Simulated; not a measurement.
**A basis-limit estimate, worked out**

An elementary step of CH5F2Si (charge -1), singlet ([CH₅F₂Si ([F][CH2][SiH3][F])]⁻ → [CH₅F₂Si ([F][CH2][SiH3][F])]⁻; bonds formed: F1–Si3, C2–F4; bonds broken: F1–C2, Si3–F4). “Start” is the structure reached by relaxing down from the saddle towards the reactants; PBE0-D4/def2-TZVPD structures. The saddle:

F1  (-1.679, -1.748, 1.384)
C2  (-0.795, -0.230, 0.020)
Si3  (0.809, 0.588, -0.397)
F4  (0.781, -0.688, 0.958)
H5  (-1.200, -1.088, -0.502)
H6  (-1.539, 0.183, 0.689)
H7  (0.394, 1.547, -1.539)
H8  (1.375, 1.615, 0.533)
H9  (1.854, -0.178, -1.146)
(Å)

Program: an electronic-structure code. Basis: def2-TZVPPD and def2-QZVPPD. Cores are frozen in the correlated methods.

Energies in eV:

| quantity | saddle | start |
| --- | --- | --- |
| Hartree–Fock, triple zeta (X = 3) | -14384.06029 | -14387.45927 |
| Hartree–Fock, quadruple zeta (X = 4) | -14384.56947 | -14387.98022 |
| MP2 correlation, X = 3 | -23.23941 | -23.04964 |
| MP2 correlation, X = 4 | -25.07940 | -24.88920 |
| CCSD(T) correlation, X = 3 | -24.98404 | -24.70313 |

Work out the barrier at the basis limit: extrapolate Hartree–Fock as E(X) = E∞ + A exp(−7.88 √X) and the MP2 correlation as E(X) = E∞ + B X^−2.97 (the exponents that Neese and Valeev fitted for def2-TZVPP and QZVPP, reused here for the diffuse sets), then add CCSD(T) − MP2 in triple zeta.

Each step is linear, so take the differences first (saddle − start): Hartree–Fock 3.39898 (X = 3) and 3.41075 (X = 4); MP2 correlation -0.18977 and -0.19020; CCSD(T) correlation -0.28091.
Two points give E∞ = E(4) + w [E(4) − E(3)], with w = 1/(exp(7.88 (2 − √3)) − 1) = 0.1377 for Hartree–Fock and w = 1/((4/3)^2.97 − 1) = 0.7407 for the correlation.
Hartree–Fock: 3.41075 + 0.1377 × 0.01177 = 3.4124 eV.
MP2 correlation: -0.19020 + 0.7407 × (-0.00043) = -0.1905 eV.
CCSD(T) − MP2: -0.28091 − (-0.18977) = -0.0911 eV.
Sum: 3.4124 + (-0.1905) + (-0.0911) = 3.1308 eV, or 72.20 kcal/mol. Plain CCSD(T) in triple zeta gives 3.1181 eV, so the larger basis shifts the result by 0.0127 eV.

No T1 diagnostic of these runs exceeds 0.028.

Labels in which every atom is bracketed show which atoms are joined, not bond orders.

For scale, one of the runs: CCSD(T)/def2-TZVPPD, 250 basis functions, launched by `dft run in.yaml --threads 4 --pin off --events-out ev --progress --plain --max-ram 9574MiB`. Hardware: 4 CPU threads of an Arm Neoverse V1, shared host. Wall time 2.3 min; peak host memory 5.4 GiB.
